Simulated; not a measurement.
Values are calculated unless marked as measured or tabulated.
Neutral meitnerium, configuration [Rn] 5f14 6d7 7s2 (a chosen configuration; the ground configuration is not known).

Level of theory: non-relativistic Kohn-Sham, exchange-only LDA, spin-polarised, spherical densities, point nucleus; open shells are filled with parallel spins first (spin-orbit coupling, left out, can overturn this in heavy ions); relativity is left out, which matters for an element this heavy (a radial shooting solver on a logarithmic mesh with Libxc functionals).

Energy parts (hartree):
| part | energy |
|---|---|
| total | -38365.4198 |
| kinetic | 38365.4198 |
| electron-nucleus | -91007.8421 |
| Hartree | 14827.7037 |
| exchange | -550.7012 |

Orbitals (lengths in bohr, moments of r in powers of bohr):
| orbital | occ. | eigenvalue (hartree) | <r^4> | <r> |
|---|---|---|---|---|
| 1s up | 1 | -5247.209 | 1.656e-07 | 0.01386 |
| 1s down | 1 | -5247.209 | 1.656e-07 | 0.01386 |
| 2s up | 1 | -942.1140 | 0.00002520 | 0.05765 |
| 2s down | 1 | -942.1100 | 0.00002520 | 0.05765 |
| 2p up | 3 | -916.8105 | 0.00001546 | 0.04851 |
| 2p down | 3 | -916.8072 | 0.00001546 | 0.04851 |
| 3s up | 1 | -251.2492 | 0.0007690 | 0.1417 |
| 3s down | 1 | -251.2473 | 0.0007690 | 0.1417 |
| 3p up | 3 | -238.3519 | 0.0006554 | 0.1338 |
| 3p down | 3 | -238.3501 | 0.0006554 | 0.1338 |
| 3d up | 5 | -214.1630 | 0.0004036 | 0.1152 |
| 3d down | 5 | -214.1605 | 0.0004036 | 0.1152 |
| 4s up | 1 | -69.50053 | 0.01318 | 0.2938 |
| 4s down | 1 | -69.49757 | 0.01318 | 0.2938 |
| 4p up | 3 | -63.18580 | 0.01308 | 0.2908 |
| 4p down | 3 | -63.18272 | 0.01308 | 0.2908 |
| 4d up | 5 | -51.29512 | 0.01246 | 0.2821 |
| 4d down | 5 | -51.29165 | 0.01246 | 0.2821 |
| 4f up | 7 | -34.54250 | 0.01023 | 0.2608 |
| 4f down | 7 | -34.53928 | 0.01023 | 0.2608 |
| 5s up | 1 | -16.34855 | 0.1931 | 0.5785 |
| 5s down | 1 | -16.34216 | 0.1930 | 0.5784 |
| 5p up | 3 | -13.62777 | 0.2190 | 0.5935 |
| 5p down | 3 | -13.62115 | 0.2188 | 0.5934 |
| 5d up | 5 | -8.69841 | 0.2969 | 0.6306 |
| 5d down | 5 | -8.69069 | 0.2959 | 0.6303 |
| 5f up | 7 | -2.48573 | 0.6923 | 0.7410 |
| 5f down | 7 | -2.47197 | 0.6794 | 0.7389 |
| 6s up | 1 | -2.46699 | 4.224 | 1.243 |
| 6s down | 1 | -2.41231 | 4.159 | 1.238 |
| 6p up | 3 | -1.61312 | 6.384 | 1.362 |
| 6p down | 3 | -1.55174 | 6.308 | 1.357 |
| 6d up | 5 | -0.33458 | 29.06 | 1.863 |
| 6d down | 2 | -0.26714 | 33.74 | 1.896 |
| 7s up | 1 | -0.15837 | 324.9 | 3.524 |
| 7s down | 1 | -0.13123 | 442.1 | 3.767 |

The highest occupied level is 7s down at -3.571 eV. Summed over all electrons, <r^2> = 94.66 bohr^2, which gives a Langevin (diamagnetic) susceptibility term of -75 x 10^-6 cm^3/mol. The spin density at the nucleus is 0.351 e/bohr^3 (1s -0.044, 2s -0.050, 3s -0.099, 4s -0.046, 5s 0.052, 6s -2.792, 7s 3.330). The density falls to 0.001 e/bohr^3 at r = 4.95 bohr. Spin moment in Bohr magnetons: 3. The electron density at the nucleus is 9.39e+05 e/bohr^3.

The calculation behind this needed 0.36 s of wall time on one thread (processor not recorded).
